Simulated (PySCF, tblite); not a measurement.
Isomers of C6H12N (doublet state). Level: GFN2-xTB in tblite, geometry and Hessian alike; calculated harmonic values, unscaled, isolated species. Against measured fundamentals such values can be off by several per cent, at times by over 20. One conformer each. Open shells enter through the occupations alone, without spin polarisation, and single modes of such species can be off by tens of per cent.

Electronic energies: B3LYP/pcH-1 single points on the GFN2-xTB geometries (PySCF, gas phase).

```csv
SMILES,"electronic energy, lowest = 0 (kJ/mol)"
[H]/N=C(\C)[CH]C(C)C,0.0
CCN1CC[C]1C,99.7
[CH2]CN1CCCC1,88.8
```

Question: How do GFN2-xTB zero-point energies change the relative energies?

Answer: 
| SMILES | ZPE (kJ/mol) | of it from modes above 1550 cm⁻¹ | electronic (kJ/mol) | with ZPE, lowest = 0 (kJ/mol) | lowest mode (cm⁻¹) | rings |
| --- | --- | --- | --- | --- | --- | --- |
| [H]/N=C(\C)[CH]C(C)C | 434.1 | 219.4 | 0.0 | 0.0 | 18i | 0 |
| [CH2]CN1CCCC1 | 436.3 | 211.8 | 88.8 | 90.9 | 17 | 1 |
| CCN1CC[C]1C | 437.7 | 212.5 | 99.7 | 103.3 | 60 | 1 |

The zero-point energies span 3.6 kJ/mol, from `[H]/N=C(\C)[CH]C(C)C` to `CCN1CC[C]1C`. Slightly imaginary modes are left out of the zero-point energy: `[H]/N=C(\C)[CH]C(C)C` 18.0i cm⁻¹. The order is unchanged.

Question: And how do the electronic energies of GFN2-xTB itself compare?

Answer: `[H]/N=C(\C)[CH]C(C)C` 0.0; `[CH2]CN1CCCC1` 13.8; `CCN1CC[C]1C` 2.9 kJ/mol, lowest = 0. Against the energies above, taken from the same isomer `[H]/N=C(\C)[CH]C(C)C`, the largest difference is 96.8 kJ/mol.

Wall times with 19 atoms in the input: PySCF (3 runs), 57 to 87 s each. They ran on one thread of AMD EPYC 7B13 or Arm Neoverse V2. The hosts were shared, so the times are rough.
